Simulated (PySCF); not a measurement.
Isomers of C3HN3O, one GFN2-xTB conformer each. Single-point energies are computed at PBE0/pcSseg-1 (PySCF, gas phase, no added dispersion term), electronic only.

```csv
SMILES,GFN2-xTB relative energy (kcal/mol)
N#Cc1ncno1,11.9
N#Cc1nnco1,0.0
```

Q: What does PBE0/pcSseg-1 give for the same structures?

A: 
```tsv
SMILES	PBE0/pcSseg-1 E (Eh)	PBE0/pcSseg-1 (kcal/mol)	GFN2-xTB (kcal/mol)	point group
N#Cc1nnco1	-353.89137	0.0	0.0	Cs
N#Cc1ncno1	-353.88111	6.4	11.9	Cs
```

Both levels put the same isomer lowest. As drawn, the lower has an N–N linkage, which the higher lacks; the higher has an N–O linkage, which the lower lacks.

Q: Which frontier levels, dipoles and rotational constants go with these structures?

A: 
```csv
SMILES,"HOMO (eV, PBE0/pcSseg-1)",LUMO (eV),dipole (D),"A, B, C (MHz)"
N#Cc1nnco1,-8.96,-2.45,3.97,"10367, 2124, 1763"
N#Cc1ncno1,-9.36,-2.75,2.57,"10371, 2117, 1758"
```

Time and hardware: of two timed runs behind this (PBE0/pcSseg-1 NMR shielding; inputs of 8 atoms), the shorter needed 9.2 s of wall time and the longer 9.8 s, on one thread of Arm Neoverse V2 (where recorded). Some hosts were shared, so the times are rough.
